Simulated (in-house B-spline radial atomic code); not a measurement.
Ionisation energies with and without relativity, with size and susceptibility from the Dirac run. Dirac energy differences include first-order Breit, QED and recoil terms. NIST's values go from ground level to ground level; the uncertainty of those that are theory runs from under 0.1 % in few-electron ions to several per cent in heavy many-electron ones. Computed with an all-electron radial atomic-structure program (B-spline basis): non-relativistic Hartree-Fock and Dirac-Hartree-Fock, averages of the configuration (point nuclei without relativity, finite nuclei with it).

For ions that NIST doesn't list, the configuration is carried over from the isoelectronic series.

```
 ion       configuration  configuration after  ionisation non-relativistic (eV)  ionisation Dirac Breit and QED (eV)  tabulated value (eV)    tabulated kind  radius at density 0.001 (bohr)  diamagnetic susceptibility (10⁻⁶ cm³/mol)
 K6+        [Ne] 3s2 3p1             [Ne] 3s2                            116.65                               116.71                117.56          measured                            2.41                                     -4.468
Kr6+       [Ar] 3d10 4s2        [Ar] 3d10 4s1                                 ?                                    ?                     ?  tabulated theory                               ?                                          ?
Zr6+   [Ar] 3d10 4s2 4p4    [Ar] 3d10 4s2 4p3                            113.42                               113.92                   112  tabulated theory                           2.658                                    -11.651
Ru6+            [Kr] 4d2             [Kr] 4d1                                 ?                                    ?                     ?  tabulated theory                               ?                                          ?
At6+  [Xe] 4f14 5d10 6s1       [Xe] 4f14 5d10                             76.71                                85.08                  85.1  tabulated theory                           2.922                                    -24.054
Fm6+            [Rn] 5f8             [Rn] 5f7                            108.15                                95.58                    93  tabulated theory                           2.945                                    -30.738
Rg6+       [Rn] 5f14 6d5        [Rn] 5f14 6d4                             86.12                                82.97                     -                 -                           3.074                                    -33.035
Fl6+   [Rn] 5f14 6d6 7s2    [Rn] 5f14 6d5 7s2                                 -                                95.30                     -                 -                           3.226                                    -36.166
```

Question: Fill in the row of Kr6+.

Answer: ionisation non-relativistic (eV): 105.38; ionisation Dirac Breit and QED (eV): 106.95; tabulated value (eV): 109.13; radius at density 0.001 (bohr): 2.62; diamagnetic susceptibility (10⁻⁶ cm³/mol): -8.5779.

Question: Fill in the row of Ru6+.

Answer: ionisation non-relativistic (eV): 92.51; ionisation Dirac Breit and QED (eV): 91.69; tabulated value (eV): 93; radius at density 0.001 (bohr): 2.652; diamagnetic susceptibility (10⁻⁶ cm³/mol): -13.495.

Timing: 31 timed runs behind this needed 0.03 to 2.7 s of wall time each (median 0.74 s), on one thread (processor not recorded).
